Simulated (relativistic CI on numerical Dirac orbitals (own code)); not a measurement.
# Electric-dipole lines of Rg LXIII

These numbers are calculated, not measured: Dirac-Coulomb-Breit CI, orbitals from a KLI potential per configuration, a model potential for QED, unscaled Slater integrals (own radial code, finite nucleus).

Configuration list (outside the closed core [Ar] 3d10): 4s2.4p6.4d10.4f3, 4s2.4p6.4d9.4f4, 4s2.4p6.4d10.4f2.5s, 4s2.4p5.4d10.4f4, 4s2.4p6.4d10.4f2.5p, 4s2.4p6.4d10.4f.5s2, 4s.4p6.4d10.4f4, 4s2.4p6.4d9.4f3.5s, 4s2.4p6.4d10.4f.5s.5p, 4s2.4p6.4d10.4f2.5d, 4s2.4p6.4d9.4f2.5s2, 4s2.4p6.4d10.4f2.6s, 4s.4p6.4d10.4f2.5s2. Levels of other configurations are missing.

```tsv
λ vac (nm)	Lower	Upper	A (s⁻¹)	log gf	S velocity/length
2.5217	4s2.4p6.4d10.4f3 4I°_9/2 [1]	4s2.4p6.4d9.4f4 4G_11/2 [191]	8.98e+10	-0.99	0.84
2.5272	4s2.4p6.4d10.4f3 4I°_9/2 [1]	4s2.4p6.4d9.4f4 4I_11/2 [185]	1.54e+11	-0.75	0.84
2.5298	4s2.4p6.4d10.4f3 4I°_9/2 [1]	4s2.4p6.4d9.4f4 4K_11/2 [180]	5.28e+12	0.78	0.84
2.5560	4s2.4p6.4d10.4f3 4I°_9/2 [1]	4s2.4p6.4d9.4f4 2H_11/2 [157]	1.70e+11	-0.70	0.82
2.5791	4s2.4p6.4d10.4f3 4I°_9/2 [1]	4s2.4p6.4d9.4f4 2G_9/2 [140]	1.46e+11	-0.84	0.77
2.5819	4s2.4p6.4d10.4f3 4I°_9/2 [1]	4s2.4p6.4d9.4f4 4I_9/2 [139]	2.63e+12	0.42	0.76
2.5874	4s2.4p6.4d10.4f3 2D°_3/2 [2]	4s2.4p6.4d9.4f4 4D_1/2 [178]	1.41e+12	-0.55	0.75
2.5876	4s2.4p6.4d10.4f3 2D°_3/2 [2]	4s2.4p6.4d9.4f4 4G_5/2 [177]	1.69e+12	0.01	0.80
2.5915	4s2.4p6.4d10.4f3 2D°_3/2 [2]	4s2.4p6.4d9.4f4 4D_1/2 [173]	6.38e+11	-0.89	0.75
2.5996	4s2.4p6.4d10.4f3 4I°_9/2 [1]	4s2.4p6.4d9.4f4 2H_11/2 [131]	6.85e+10	-1.08	0.82
2.6076	4s2.4p6.4d10.4f3 4I°_9/2 [1]	4s2.4p6.4d9.4f4 4H_7/2 [129]	1.68e+12	0.14	0.70
2.6175	4s2.4p6.4d10.4f3 2D°_3/2 [2]	4s2.4p6.4d9.4f4 2D_3/2 [155]	5.18e+11	-0.67	0.76
2.6188	4s2.4p6.4d10.4f3 4I°_9/2 [1]	4s2.4p6.4d9.4f4 2F_7/2 [127]	7.65e+10	-1.20	0.68
2.6221	4s2.4p6.4d10.4f3 2D°_3/2 [2]	4s2.4p6.4d9.4f4 4F_3/2 [150]	6.79e+11	-0.55	0.74
2.6258	4s2.4p6.4d10.4f3 2F°_5/2 [3]	4s2.4p6.4d9.4f4 4G_5/2 [177]	6.25e+11	-0.41	0.75
2.6378	4s2.4p6.4d10.4f3 4I°_9/2 [1]	4s2.4p6.4d9.4f4 2G_9/2 [125]	5.50e+10	-1.24	0.74
2.6384	4s2.4p6.4d10.4f3 4I°_9/2 [1]	4s2.4p6.4d9.4f4 4F_7/2 [124]	6.70e+10	-1.25	0.67
2.6449	4s2.4p6.4d10.4f3 2D°_3/2 [2]	4s2.4p6.4d9.4f4 2F_5/2 [138]	1.28e+11	-1.10	0.79
2.6566	4s2.4p6.4d10.4f3 2F°_5/2 [3]	4s2.4p6.4d9.4f4 2D_3/2 [155]	2.29e+11	-1.01	0.72
2.6612	4s2.4p6.4d10.4f3 2F°_5/2 [3]	4s2.4p6.4d9.4f4 4F_3/2 [150]	2.98e+11	-0.90	0.69
```

Terms are leading LS components. Brackets give the number of a level in order of energy, since labels repeat. The list gives strong lines, with weight on those to low levels, among the lowest 200 of 2977 levels, so that lines to higher ones, which can be the strongest, are missing. Levels whose partners in the same complex of configurations lie outside the list can be far off, and so can their lines. Rates are taken at the computed energies, electric ones in the length gauge. A velocity-to-length ratio far from 1 marks an uncertain rate.

At this charge energies of transitions that change n are usually good to better than 1 %, and those within a shell (Δn = 0) to a few per cent.

LS names give the leading component of a level, which can be under half, so a name can repeat, a term be missing and a line seem to break the LS rules.

The calculation behind this took 3.2 s of wall time on one thread (processor not recorded).
